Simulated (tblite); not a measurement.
Q: Write Cartesian coordinates for InChI=1S/C6H11OP/c1-5(2)8(7)4-6(8)3/h4-5H,1-3H3/t8-/m0/s1 as optimised with GFN2-xTB.

A: 
```
atom  x, y, z in Å
C1     3.126    0.199   -0.127
C2     1.830   -0.244    0.413
C3     1.280   -1.306    1.029
P4     0.133    0.076    0.930
O5    -0.258    0.921    2.067
C6    -1.124   -0.112   -0.412
C7    -1.445    1.277   -0.941
C8    -2.335   -0.784    0.215
H9     3.893   -0.554    0.051
H10    3.423    1.134    0.347
H11    3.046    0.383   -1.199
H12    1.591   -2.272    1.374
H13   -0.691   -0.741   -1.194
H14   -2.239    1.233   -1.685
H15   -1.772    1.912   -0.119
H16   -0.564    1.730   -1.394
H17   -2.075   -1.779    0.576
H18   -3.147   -0.871   -0.506
H19   -2.682   -0.193    1.061
```

Orientation and origin are arbitrary. Atoms count from 1 in this order. The C–P distances run from 1.799 Å (C3–P4, drawn single) to 1.849 Å (P4–C6, drawn single), a spread of 0.050 Å. Of the pairs four or more bonds apart, O5···H15 is among the closest relative to their van der Waals radii: 2.84 Å, 104 % of the sum of Bondi's values. The C–C distances run from 1.345 Å (C2=C3, drawn double) to 1.521 Å (C6–C8, drawn single), a spread of 0.176 Å. P4 (phosphoryl phosphorus) has angles from 43.9° to 125.1°.

Bonds between heavy atoms (Å): C1–C2 1.472, C2=C3 1.345, C3–P4 1.799, P4=O5 1.469, P4–C6 1.849, C6–C7 1.521, C6–C8 1.521, C2–P4 1.803.

Computed geometry: GFN2-xTB, gas phase.

Point group: C1 (no symmetry element, even within 0.4 Å). Its GFN2-xTB frequencies are all real (lowest 42 cm⁻¹). The numbers are those of one conformer (C3–P4–C6–C7 -147°).
